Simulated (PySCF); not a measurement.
Species: C₃H₅F₃Se₂.
Cartesian coordinates in Å at the PBE0-D3(BJ)/def2-SVP level; atoms count from 1:
```
atom  x, y, z in Å
C1     2.8365   -0.3163    0.0612
Se2    1.4717    0.2120    1.3488
Se3    0.1411    1.5416    0.0010
C4    -1.1567    0.2266   -0.6356
C5    -2.3123   -0.0064    0.3064
F6    -3.0143    1.1090    0.5077
F7    -1.9153   -0.4572    1.4946
F8    -3.1473   -0.9176   -0.2118
H9     3.3506    0.5672   -0.3370
H10    2.3964   -0.9060   -0.7529
H11    3.5534   -0.9397    0.6164
H12   -1.5608    0.6130   -1.5828
H13   -0.6481   -0.7255   -0.8325
```

Linear response at CAM-B3LYP/def2-SVPD (PySCF, frozen core in the response, non-relativistic). The CAM-B3LYP/def2-SVPD calculation is non-relativistic and has no spin–orbit coupling, an omission that weighs most on selenium.

Static isotropic polarisability: 96.26 au (14.26 Å³), principal values 83.3, 85.7, 119.8 au.

Question: What is the polarisability at 1064 nm and at the sodium D line?

Answer: 97.26 au at 1064 nm (+1.0 %), 99.68 au at 589.3 nm (+3.6 %). The rise at 589.3 nm is 3.41 times that at 1064 nm; a pure ω² law gives 3.26. The lowest singlet lies at 313 nm, shorter than both wavelengths.

Question: What is the isotropic C6 coefficient between two such molecules, C6 = (3/π)∫α(iω)² dω?

Answer: 3565 au (Eh·bohr⁶) by a ten-point quadrature over imaginary frequencies, which is 2130 eV·Å⁶ or 206 J·nm⁶/mol.

Question: Which effective excitation energy ω̄ makes London's formula C6 = (3/4)α²ω̄ exact here?

Answer: ω̄ = 4·C6/(3α²) = 0.513 Eh = 14.0 eV. A one-pole form α(ω) = α/(1 − ω²/ω̄²) fitted to the 1064 nm value gives 11.5 eV.

Question: How many electrons N does the Slater–Kirkwood formula C6 = (3/4)·√N·α^(3/2) need to give this C6?

Answer: N = (4·C6/3)²/α³ = 25.3; the species has 118 electrons in all.

Question: What n − 1 at the D line would an ideal gas of it have at 273.15 K and 1 atm (2.6868 × 10¹⁹ cm⁻³), by n − 1 = 2π·N·α′?

Answer: 24.94 × 10⁻⁴, a formal value whether or not that pressure can be reached.

Question: What molar refraction at the D line follows from R = (4π/3)·N_A·α′, with α′ the polarisability volume?

Answer: α′ = 14.77 Å³ gives R = 37.26 cm³/mol, for isolated, non-vibrating species.

Question: What three-body coefficient follows from the one-pole estimate C9 = (3/4)·α·C6?

Answer: 257000 au. This is an estimate from the two numbers above, not a computed integral.

Question: How anisotropic is the static polarisability, by Δα² = ½[(α1 − α2)² + (α2 − α3)² + (α3 − α1)²]?

Answer: Δα = 35.3 au, or 0.37 of the isotropic value.

One conformer stands for the species.

Cost: the TDDFT CAM-B3LYP/def2-SVPD run behind this (13 atoms in its input) took 1.7 min of wall time on one thread (processor not recorded).
